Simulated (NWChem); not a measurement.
```csv
,SMILES,formula,geometry optimised at
A,[SiH][SiH3],"Si2H4, singlet",PBE0/def2-SVP
B,[Ag][Ag],Ag2,PBE0/def2-SVP
C,[Li][Cl],LiCl,B3LYP/6-31G* (spherical d)
D,[F][Ag],AgF,PBE0-D3(BJ)/def2-TZVP
```

**Question.** Rank by lowest singlet excitation energy, lowest first, as NWChem gives it at B3LYP/def2-SVPD, TDA; def2 core potentials past Kr.

**Answer.** A (1.99 eV), D (3.10 eV), B (3.40 eV), C (4.34 eV)
